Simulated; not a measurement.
`[SH][GaH2]` + `B1CN1` → `[GaH2][N]1BC1` + H₂S at 298.15 K and 1 bar (ligand exchange at a Ga–S bond).

Calculated with an electronic-structure code (gas phase, PBE0-D4/def2-TZVP geometries, no zero-point term in ΔE). CBS: MP2 limit from def2 TZ/QZ plus the TZ coupled-cluster correction, frozen cores. This one scheme is used for every species. For Ga outer-core shells are correlated without core-valence functions, which leaves a few kJ/mol of doubt a bond. Scalar relativity is left out up to krypton.

```
        species  CCSD(T)/CBS energy (Eh)  H − E (kJ/mol)  S (J/(mol·K))
   `[SH][GaH2]`              -2323.53734            73.1          277.9
        `B1CN1`               -119.91915           153.4          254.8
`[GaH2][N]1BC1`              -2044.47092           169.3          320.6
            H₂S               -398.97279            49.9          205.7
```

H − E and S are ideal-gas, rigid-rotor, harmonic terms from PBE0-D4/def2-TZVP. 1 Eh = 2625.50 kJ/mol, R = 8.31446 J/(mol·K).

**Question.** By hand: ΔE, ΔH, ΔS and ΔG.

**Answer.** ΔE = (-2044.47092) + (-398.97279) − (-2323.53734) − (-119.91915) = 0.01278 Eh = 33.6 kJ/mol. Δ(H − E) = 169.3 + 49.9 − 73.1 − 153.4 = -7.3, so ΔH = 26.3 kJ/mol. ΔS = 320.6 + 205.7 − 277.9 − 254.8 = -6.4 J/(mol·K). ΔG = 26.3 − 298.15 × (-6.4)/1000 = 28.2 kJ/mol.

**Question.** By hand: the equilibrium constant, and the temperature at which ΔG would vanish if ΔH and ΔS stayed fixed.

**Answer.** log₁₀ K = −ΔG/(RT ln 10) = -4.9. ΔH and −TΔS have one sign here, so there is no such temperature.

The number of gas molecules stays the same, so ΔS is small and ΔH decides. A doubt of 5 kJ/mol in ΔE shifts log₁₀ K by 0.9 here. These are equilibria of isolated gas molecules and say nothing of rates. Largest T1 diagnostic: 0.014 (customary marks: 0.02 for closed shells, 0.045 for open ones).

Wall times of runs on species here (3 to 9 atoms): PBE0-D4/def2-TZVP relaxation (4 runs), 0.6 to 68 s each; PBE0-D4/def2-TZVP vibrational analysis (4 runs), 2.9 s to 3.1 min each. They ran on 2 threads of Arm Neoverse V1 or Intel Xeon Platinum 8581C (where recorded). Some hosts were shared, so the times are rough. The program was a development build.
